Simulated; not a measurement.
The numbers below are computed, except where a source is named.
Species: Am. Configuration: [Rn] 5f7 7s2. Level of theory: scalar-relativistic Kohn-Sham, PBEsol, spin-unpolarised, spherical densities, finite nucleus; Fermi nuclear charge, rms radius 5.9048 fm (a radial shooting solver on a logarithmic mesh with Libxc functionals).

Unscreened Slater integrals over Kohn-Sham orbitals (cm^-1).

F0(5f,5f): 149360
F2(5f,5f): 71897
F4(5f,5f): 46260
F6(5f,5f): 33729
F0(5f,7s): 61906
G3(5f,7s): 3983.4
F0(5f,6p): 124710
F2(5f,6p): 55943
G2(5f,6p): 39522
G4(5f,6p): 28505
F0(5f,6s): 144160
G3(5f,6s): 46431
F0(7s,7s): 48818
F0(7s,6p): 60674
G1(7s,6p): 5566.9
F0(7s,6s): 61921
G0(7s,6s): 2067.3
F0(6p,6p): 113330
F2(6p,6p): 61645
F0(6p,6s): 124810
G1(6p,6s): 76582
F0(6s,6s): 142330

Derived for the open shells (J is the average intra-shell exchange parameter used in DFT+U). 5f: F4/F2 = 0.643, F6/F2 = 0.469, J = (286 F2 + 195 F4 + 250 F6)/6435 = 5908 cm^-1.

Time and hardware: the run behind this took 0.24 s of wall time on one thread (processor not recorded).
